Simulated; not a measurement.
# Nudged elastic band run: CH₆ClGe

The input (input.yaml):

```yaml
crystal:
  periodic: [false, false, false]
  atoms:
    - { symbol: Ge, position_ang: [-0.000325, 0.000347, -0.644342] }
    - { symbol: Cl, position_ang: [0.001474, 0.000242, 1.528069] }
    - { symbol: H, position_ang: [1.455821, 0.000858, -1.100791] }
    - { symbol: H, position_ang: [-0.729387, 1.261508, -1.098932] }
    - { symbol: H, position_ang: [-0.728542, -1.26126, -1.09905] }
    - { symbol: C, position_ang: [0.000359, -0.00033, 5.682549] }
    - { symbol: H, position_ang: [-0.583485, -0.909304, 5.651982] }
    - { symbol: H, position_ang: [1.079812, -0.052098, 5.669805] }
    - { symbol: H, position_ang: [-0.494026, 0.959936, 5.643612] }
magnetization:
  spin_polarized: true
  initial_magnetization: 1
basis:
  gaussian: { orbitals: def2-SVP }
hamiltonian:
  xc: hf
neb:
  order_check: false
  images: 5
  f_tol: 0.05
  max_iterations: 60
  final_atoms:
    - { symbol: Ge, position_ang: [0.00032036, 8.919e-05, -1.13667169] }
    - { symbol: Cl, position_ang: [-0.00013369, -3.793e-05, 3.60575036] }
    - { symbol: H, position_ang: [1.45929166, 3.406e-05, -1.61356912] }
    - { symbol: H, position_ang: [-0.7292567, 1.26370807, -1.613112] }
    - { symbol: H, position_ang: [-0.72937294, -1.26344194, -1.61316593] }
    - { symbol: C, position_ang: [0.00016922, -0.00010339, 5.39092434] }
    - { symbol: H, position_ang: [-0.55522452, -0.86540959, 5.73764488] }
    - { symbol: H, position_ang: [1.02731975, -0.04850558, 5.73740576] }
    - { symbol: H, position_ang: [-0.47141214, 0.9135661, 5.73769538] }
  initial_path:
    images:
      - { positions_ang: [[-0.000325, 0.000347, -0.644342], [0.001474, 0.000242, 1.528069], [1.455821, 0.000858, -1.100791], [-0.729387, 1.261508, -1.098932], [-0.728542, -1.26126, -1.09905], [0.000359, -0.00033, 5.682549], [-0.583485, -0.909304, 5.651982], [1.079812, -0.052098, 5.669805], [-0.494026, 0.959936, 5.643612]] }
      - { positions_ang: [[-0.00020514, 0.00022733, -0.42956126], [0.00098157, 0.00016169, 1.84204607], [1.4577615, 0.00057061, -0.90591979], [-0.72958022, 1.26259866, -0.90469389], [-0.72901078, -1.26244668, -0.90476809], [0.0002276, -0.00021598, 5.30503274], [-0.57743483, -0.89969935, 5.4081534], [1.06826116, -0.05119147, 5.42004217], [-0.48929987, 0.94989419, 5.40257065]] }
      - { positions_ang: [[-8.527e-05, 0.00010766, -0.21478052], [0.00048914, 8.137e-05, 2.15602315], [1.45970201, 0.00028323, -0.71104857], [-0.72977343, 1.26368931, -0.71045578], [-0.72947955, -1.26363336, -0.71048619], [9.62e-05, -0.00010195, 4.92751648], [-0.57138467, -0.89009471, 5.16432481], [1.05671032, -0.05028493, 5.17027934], [-0.48457374, 0.93985237, 5.16152929]] }
      - { positions_ang: [[3.459e-05, -1.201e-05, 2.2e-07], [-3.29e-06, 1.06e-06, 2.47000022], [1.46164251, -4.16e-06, -0.51617736], [-0.72996665, 1.26477997, -0.51621767], [-0.72994833, -1.26482003, -0.51620428], [-3.52e-05, 1.207e-05, 4.55000022], [-0.5653345, -0.88049006, 4.92049621], [1.04515948, -0.0493784, 4.92051651], [-0.47984761, 0.92981056, 4.92048794]] }
      - { positions_ang: [[0.00012985, 2.172e-05, -0.37889042], [-4.676e-05, -1.193e-05, 2.8485836], [1.46085889, 8.58e-06, -0.88197461], [-0.72973, 1.26442267, -0.88184911], [-0.72975653, -1.26436067, -0.88185816], [3.294e-05, -2.641e-05, 4.83030826], [-0.56196451, -0.87546324, 5.1928791], [1.0392129, -0.04908746, 5.19281293], [-0.47703579, 0.92439574, 5.19289042]] }
      - { positions_ang: [[0.00022511, 5.546e-05, -0.75778105], [-9.022e-05, -2.493e-05, 3.22716698], [1.46007527, 2.132e-05, -1.24777187], [-0.72949335, 1.26406537, -1.24748055], [-0.72956473, -1.2639013, -1.24751205], [0.00010108, -6.49e-05, 5.1106163], [-0.55859452, -0.87043641, 5.46526199], [1.03326632, -0.04879652, 5.46510935], [-0.47422396, 0.91898092, 5.4652929]] }
      - { positions_ang: [[0.00032036, 8.919e-05, -1.13667169], [-0.00013369, -3.793e-05, 3.60575036], [1.45929166, 3.406e-05, -1.61356912], [-0.7292567, 1.26370807, -1.613112], [-0.72937294, -1.26344194, -1.61316593], [0.00016922, -0.00010339, 5.39092434], [-0.55522452, -0.86540959, 5.73764488], [1.02731975, -0.04850558, 5.73740576], [-0.47141214, 0.9135661, 5.73769538]] }
```

Run as:

```bash
$ dft run input.yaml --threads 2 --pin off --max-ram 3072MiB --backend cpu --events-out ev --progress --plain --runs-dir out
```

Output, in part (warnings, iteration lines, the closing report on the highest movable image, with atoms numbered from 0):

```
NEB end point (image 0): max|allowed force component| = 2.074e-2 eV/Å (the criterion of neb.relax_end_points is 1.000e-2)
NEB end point (image 6): max|allowed force component| = 1.695e-2 eV/Å (the criterion of neb.relax_end_points is 1.000e-2)
NEB iter   1: max|band force component| = 3.556e0 eV/Å  barrier→ = 1.9078 eV  barrier← = 1.0352 eV  Δτ_max = 0.2000 Å  (329 SCF iters)
NEB iter   2: max|band force component| = 1.713e0 eV/Å  barrier→ = 1.9223 eV  barrier← = 1.0497 eV  Δτ_max = 0.1983 Å  (203 SCF iters)
NEB iter   3: max|band force component| = 3.121e0 eV/Å  barrier→ = 1.6280 eV  barrier← = 0.7554 eV  Δτ_max = 0.0999 Å  (204 SCF iters)
NEB iter   4: max|band force component| = 3.218e0 eV/Å  barrier→ = 1.4485 eV  barrier← = 0.5759 eV  Δτ_max = 0.0969 Å  (191 SCF iters)
NEB iter   5: max|band force component| = 1.674e0 eV/Å  barrier→ = 1.2842 eV  barrier← = 0.4116 eV  Δτ_max = 0.0575 Å  (177 SCF iters)
NEB iter   6: max|band force component| = 5.799e-1 eV/Å  barrier→ = 1.2533 eV  barrier← = 0.3807 eV  CI = image 3  Δτ_max = 0.1975 Å  (160 SCF iters)
NEB iter   7: max|band force component| = 8.037e-1 eV/Å  barrier→ = 1.6861 eV  barrier← = 0.8135 eV  CI = image 3  Δτ_max = 0.0634 Å  (180 SCF iters)
NEB iter   8: max|band force component| = 9.716e-1 eV/Å  barrier→ = 1.7413 eV  barrier← = 0.8687 eV  CI = image 3  Δτ_max = 0.0319 Å  (171 SCF iters)
NEB iter   9: max|band force component| = 5.486e-1 eV/Å  barrier→ = 1.8129 eV  barrier← = 0.9403 eV  CI = image 3  Δτ_max = 0.0632 Å  (159 SCF iters)
NEB iter  10: max|band force component| = 3.425e-1 eV/Å  barrier→ = 1.7840 eV  barrier← = 0.9114 eV  CI = image 3  Δτ_max = 0.0340 Å  (166 SCF iters)
NEB iter  11: max|band force component| = 8.163e-2 eV/Å  barrier→ = 1.7850 eV  barrier← = 0.9124 eV  CI = image 3  Δτ_max = 0.0089 Å  (160 SCF iters)
NEB iter  12: max|band force component| = 3.282e-2 eV/Å  barrier→ = 1.7843 eV  barrier← = 0.9117 eV  CI = image 3  Δτ_max = 0.0000 Å  (391 SCF iters)
Total energy: -70088.51272450 eV, -2575.7053349251 hartree
Atom 0 at     0.000399    -0.000001    -0.056446 Å, force     0.000331     0.000001    -0.004368 eV/Å
Atom 1 at     0.000197     0.000034     2.554988 Å, force     0.000002    -0.000015     0.008994 eV/Å
Atom 2 at     1.457549    -0.000455    -0.531426 Å, force     0.006651    -0.000010    -0.003396 eV/Å
Atom 3 at    -0.727751     1.262091    -0.531587 Å, force    -0.003477     0.006035    -0.003506 eV/Å
Atom 4 at    -0.728502    -1.261698    -0.531481 Å, force    -0.003501    -0.006025    -0.003524 eV/Å
Atom 5 at    -0.000034    -0.000010     4.641518 Å, force     0.000299    -0.000118     0.032338 eV/Å
Atom 6 at    -0.567865    -0.885512     4.895692 Å, force    -0.002400    -0.003436    -0.008828 eV/Å
Atom 7 at     1.050699    -0.049029     4.895906 Å, force     0.004145    -0.000117    -0.008918 eV/Å
Atom 8 at    -0.482992     0.934480     4.895739 Å, force    -0.002050     0.003685    -0.008792 eV/Å
Dipole moment:    -0.000039    -0.000009     0.269405 e Å
```

The forces met the threshold. Neighbouring images differ by up to 1.7 eV, so the band resolves the path poorly. A vibrational analysis at the climbing image gives one clearly imaginary mode, 639i cm⁻¹, and a faint second one (32i cm⁻¹) that may be numerical noise or a soft torsion: probably a first-order saddle point.

Final band (atoms are numbered from 1 in the order of the input):

```json
{"image": "0", "path coordinate (Å)": "0.00", "energy (eV)": "0.00", "Ge1–Cl2 (Å)": "2.17", "Cl2–C6 (Å)": "4.15"}
{"image": "1", "path coordinate (Å)": "0.81", "energy (eV)": "0.01", "Ge1–Cl2 (Å)": "2.17", "Cl2–C6 (Å)": "3.65"}
{"image": "2", "path coordinate (Å)": "1.61", "energy (eV)": "0.08", "Ge1–Cl2 (Å)": "2.17", "Cl2–C6 (Å)": "3.14"}
{"image": "3", "path coordinate (Å)": "2.42", "energy (eV)": "1.78", "Ge1–Cl2 (Å)": "2.61", "Cl2–C6 (Å)": "2.09"}
{"image": "4", "path coordinate (Å)": "3.39", "energy (eV)": "0.97", "Ge1–Cl2 (Å)": "3.45", "Cl2–C6 (Å)": "1.78"}
{"image": "5", "path coordinate (Å)": "4.37", "energy (eV)": "0.88", "Ge1–Cl2 (Å)": "4.09", "Cl2–C6 (Å)": "1.78"}
{"image": "6", "path coordinate (Å)": "5.35", "energy (eV)": "0.87", "Ge1–Cl2 (Å)": "4.74", "Cl2–C6 (Å)": "1.79"}
```

Run time: 76 s on 2 threads of Arm Neoverse V2, with other jobs on the host, peak memory 0.25 GiB.
